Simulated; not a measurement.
Db12+, configuration [Hg] 5f10 6p3 (not the ground configuration). All-electron calculation, scalar-relativistic Kohn-Sham, LDA (Slater exchange, Perdew-Wang correlation), spin-polarised, spherical densities, finite nucleus; open shells are filled with parallel spins first (spin-orbit coupling, left out, can overturn this in heavy ions); Fermi nuclear charge, rms radius 5.96 fm (estimated from 0.836 A^(1/3) + 0.57 fm). Program: a radial shooting solver on a logarithmic mesh with Libxc functionals.

Normalised radial functions P(r) = r R(r), r in bohr:

r	5d up	6s up	6s down
0.002272	0.0005	0.1723	0.1726
0.002624	0.0007	0.1785	0.1788
0.00303	0.0010	0.1830	0.1833
0.0035	0.0015	0.1850	0.1854
0.004009	0.0021	0.1841	0.1845
0.00463	0.0031	0.1794	0.1797
0.005348	0.0045	0.1700	0.1703
0.006176	0.0065	0.1549	0.1552
0.007075	0.0091	0.1348	0.1350
0.008171	0.0131	0.1065	0.1067
0.009437	0.0187	0.0708	0.0709
0.0109	0.0265	0.0275	0.0276
0.01259	0.0374	-0.0223	-0.0223
0.01442	0.0514	-0.0739	-0.0740
0.01665	0.0713	-0.1303	-0.1306
0.01923	0.0978	-0.1843	-0.1846
0.02221	0.1325	-0.2298	-0.2303
0.02545	0.1741	-0.2586	-0.2590
0.02939	0.2285	-0.2663	-0.2668
0.03394	0.2934	-0.2436	-0.2441
0.0392	0.3674	-0.1856	-0.1859
0.04491	0.4417	-0.0980	-0.0982
0.05186	0.5179	0.0227	0.0228
0.0599	0.5798	0.1567	0.1570
0.06917	0.6118	0.2790	0.2795
0.07925	0.5977	0.3555	0.3562
0.09153	0.5189	0.3658	0.3664
0.1057	0.3627	0.2832	0.2836
0.1221	0.1297	0.1095	0.1095
0.1399	-0.1428	-0.1093	-0.1098
0.1615	-0.4459	-0.3391	-0.3399
0.1865	-0.7024	-0.4883	-0.4892
0.2154	-0.8411	-0.4859	-0.4865
0.2488	-0.8023	-0.3026	-0.3026
0.285	-0.5793	0.0041	0.0050
0.3292	-0.1681	0.3728	0.3744
0.3802	0.3491	0.6497	0.6510
0.4391	0.8606	0.7096	0.7095
0.503	1.2347	0.5168	0.5147
0.5809	1.4377	0.0906	0.0863
0.6709	1.4218	-0.4367	-0.4419
0.7748	1.2281	-0.9033	-0.9075
0.8877	0.9537	-1.1717	-1.1732
1.025	0.6470	-1.2232	-1.2214
1.184	0.3857	-1.0659	-1.0626
1.367	0.1997	-0.7890	-0.7869
1.567	0.0928	-0.5110	-0.5115
1.809	0.0346	-0.2725	-0.2749
2.089	0.0105	-0.1201	-0.1227
2.413	0.0025	-0.0429	-0.0445
2.765	0.0005	-0.0130	-0.0138
3.193	0.0001	-0.0028	-0.0031
3.687	0.0000	-0.0005	-0.0005

5d up: eigenvalue -392.25 eV, 2 radial nodes at r = 0.131, 0.346 bohr, <r> = 0.662 bohr, 90 % of the charge inside 0.953 bohr. 6s up: eigenvalue -278.27 eV, 5 radial nodes at r = 0.0118, 0.0506, 0.131, 0.285, 0.596 bohr, <r> = 1.03 bohr, 90 % of the charge inside 1.43 bohr. 6s down: eigenvalue -273.05 eV, 5 radial nodes at r = 0.0118, 0.0506, 0.131, 0.284, 0.595 bohr, <r> = 1.03 bohr, 90 % of the charge inside 1.43 bohr.

Timing: the run behind this took 0.31 s (wall time) on one thread (processor not recorded).
